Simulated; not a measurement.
Reactions of CH7BFGeN (`N[B]([GeH3])CF`).

Isolated molecules relaxed with PBE0-D4/def2-TZVP; ΔE leaves out vibrations. CCSD(T)/CBS adds triple-zeta CCSD(T) − MP2 to the extrapolated MP2 energy (def2 sets, frozen cores). This one scheme is used for every species. Double bonds are as drawn, so ΔE can hold a change between cis and trans. DFT in def2-TZVPP. Elements past krypton have def2 core potentials. For Ge, Te outer-core shells are correlated without core-valence functions, which leaves a few kJ/mol of doubt a bond. Scalar relativity is left out up to krypton. Each species was taken in one conformer, which may not be the lowest.

```
                                                                              reaction  B2PLYP (kcal/mol)
`N[B]([GeH3])CF` + `O[SiH](O)/C=C/[SiH3]` → `NB([SiH3])CF` + `O[SiH](O)/C=[CH]\[GeH3]`                3.8
                       `N[B]([GeH3])CF` + `C=CC(C)=S` → `C[C](=S)[GeH3]` + `C=CB(N)CF`               -0.2
                        `N[B]([GeH3])CF` + `[GeH3][TeH]` → `NBCF` + `[GeH3][Te][GeH3]`              -21.2
                            `N[B]([GeH3])CF` + `NC(=O)S` → `O=C(S)[NH][GeH3]` + `NBCF`              -11.0
                                `N[B]([GeH3])CF` + `OC=S` → `NB(O)CF` + `S=[CH][GeH3]`              -30.5
                                   `N[B]([GeH3])CF` + `OBF` → `O[B](F)[GeH3]` + `NBCF`               -0.9
                          `N[B]([GeH3])CF` + `C[SiH2]N` → `N[BH][GeH3]` + `N[SiH2]CCF`                6.6
                         `N[B]([GeH3])CF` + `N[SiH3]` → `[NH2][GeH3]` + `NB([SiH3])CF`               10.8
               `N[B]([GeH3])CF` + `C=CC(=C)[TeH]` → `C=CB(N)CF` + `C=[C]([GeH3])[TeH]`               -3.1
             `N[B]([GeH3])CF` + `[NH2][GeH2][OH]` → `[OH][GeH2][NH]CF` + `N[BH][GeH3]`                2.1
```

**Question.** Give the CCSD(T)/CBS values in the same order. (An estimate is asked.)

**Answer.** Computed: 3.6, -0.5, -20.8, -10.1, -31.6, -0.2, 6.5, 11.3, -3.0, 3.0 kcal/mol.

Largest T1 diagnostic: 0.018, for `OC=S`.

Wall times of runs on species here (5 to 14 atoms): PBE0-D4/def2-TZVPP single point (26 runs), 0.6 to 29 s each on 2 to 4 threads, plus one NVIDIA H100 GPU for 2 of the runs; PBE0-D4/def2-TZVP vibrational analysis (15 runs), 15 s to 3.6 min each on 2 to 4 threads. They ran on various AMD EPYC, Arm Neoverse and Intel Xeon processors (where recorded). Some hosts and some GPUs were shared with other jobs. The program was a development build.
